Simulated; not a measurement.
Calculated with an electronic-structure code (gas phase, PBE0-D4/def2-TZVP geometries, no zero-point term in ΔE). CCSD(T)/CBS adds triple-zeta CCSD(T) − MP2 to the extrapolated MP2 energy (def2 sets, frozen cores). This one scheme is used for every species. DFT in def2-TZVPP. Scalar relativity is left out up to krypton. One conformer a species, not always the lowest.

`O[CH](Cl)[Zn][F]` + H₂O → `OC(O)Cl` + `[F][ZnH]`  (formal hydrolysis of a C–Zn bond)

`O[CH](Cl)[Zn][F]`:

Cartesian coordinates in Å:
```
O -0.496 -0.284 1.488
C 0.388 -0.136 0.443
Cl 0.927 -1.764 -0.216
Zn -0.151 0.846 -1.155
F -0.636 1.698 -2.602
H -1.330 -0.638 1.170
H 1.298 0.279 0.873
```

H₂O:

```xyz
3

O    -0.354   -0.097   -0.128
H     0.419   -0.661   -0.069
H    -0.065    0.758    0.197
```

`OC(O)Cl`:

Z-matrix (Å, degrees):
```
C
O 1 1.368
Cl 1 1.794 2 111.9
O 1 1.382 2 113.2 3 -118.9
H 1 1.091 2 106.8 3 115.8
H 2 0.965 1 108.0 3 61.6
H 4 0.964 1 107.1 2 -59.5
```

`[F][ZnH]`:

```xyz
3

F    -0.101    0.208   -1.653
Zn    0.005   -0.010    0.080
H     0.096   -0.198    1.572
```

| species | PBE energy (Eh) |
| --- | --- |
| `O[CH](Cl)[Zn][F]` | -2453.42930 |
| H₂O | -76.38007 |
| `OC(O)Cl` | -650.26331 |
| `[F][ZnH]` | -1879.54336 |

Q: Work out ΔE.

A: ΔE = (-650.26331) + (-1879.54336) − (-2453.42930) − (-76.38007) = 0.00270 Eh = +1.7 kcal/mol. CCSD(T)/CBS gives +2.8 kcal/mol.

Largest T1 diagnostic among the species: 0.018.

From PBE to PBE0 (25 % exact exchange), in def2-TZVPP and without D4, ΔE moves by −1.6 kcal/mol. Leaving LDA and LC-ωPBE aside and taking each functional with its dispersion term where it has one, the values, not all of them listed here, spread over 4.6 kcal/mol, from B97M-V to BLYP-D4. LDA lies −3.1 kcal/mol from PBE without D4. In def2-TZVPP, CCSD(T) changes the Hartree–Fock value by +5.1 kcal/mol (the triples alone add +0.6 kcal/mol) and MP2 by +6.6 kcal/mol.

Wall times of runs on species here (3 to 7 atoms): BLYP-D4/def2-TZVPP single point (4 runs), 0.2 to 1.6 s each; LC-wPBE/def2-TZVPP single point (3 runs), 0.91 to 1.9 s each; PBE0-D4/def2-TZVP relaxation (4 runs), 0.8 to 38 s each; PBE0-D4/def2-TZVP vibrational analysis (4 runs), 0.8 to 73 s each. They ran on 2 to 4 threads of various AMD EPYC, Arm Neoverse and Intel Xeon processors (where recorded). Some hosts were shared with other jobs. The program was a development build.
